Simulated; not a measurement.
A geometry optimisation was started from the structure below. Cl2H2O2Ti (intended: SMILES [OH][Ti]([OH])([Cl])[Cl]), positions of O3 and Cl5 exchanged.

```xyz
7

O     -0.5663    -1.3915    -0.9094
Ti    -0.2821     0.3113     0.0300
O     -1.8659     0.5348     1.7314
Cl    -0.5030     2.0794    -1.4794
Cl     1.5228     0.3361     0.8076
H     -0.4327    -2.0829    -0.2133
H      2.1272     0.2128     0.0330
```
Charge 0, spin multiplicity 1.

Question: Does this structure survive relaxation with PBE/def2-TZVP, restricted, and what comes out?

Answer: After 36 energy evaluations the energy has fallen by 9.02 eV and it ends as another isomer, an HCl adduct of TiO(OH)Cl: H7 stays on Cl5, which is bound to Ti, and O3 becomes a terminal oxo ligand. Ti2–H7 (2.41 → 2.28 Å) is newly counted as a bond by distance, but it is a close contact of the HCl hydrogen, not a hydride bond. The end point (C1): minimum.

Final geometry:
```xyz
7

O     -0.6870    -1.6004    -0.6203
Ti    -0.3277     0.0004     0.1634
O     -1.4287     0.3328     1.2991
Cl     0.2738     1.8350    -1.2270
Cl     2.0377     0.3674     0.9120
H     -1.4281    -2.1886    -0.4002
H      1.5600     1.2535    -0.1272
```

Another start of this set ends 1.61 eV lower at this level (the intended structure, SMILES [OH][Ti]([OH])([Cl])[Cl]; Cs). On the way the run lingered on a plateau 0.101 eV above its end. Bonds are judged by distance (1.2 times the sum of covalent radii, 1.32 for bridging hydrogen, 1.5 where pieces are held stiffly; atoms across a flat four-ring of two O, N, S or halogen bridges, and doubly bridged s-block atoms, are not joined).
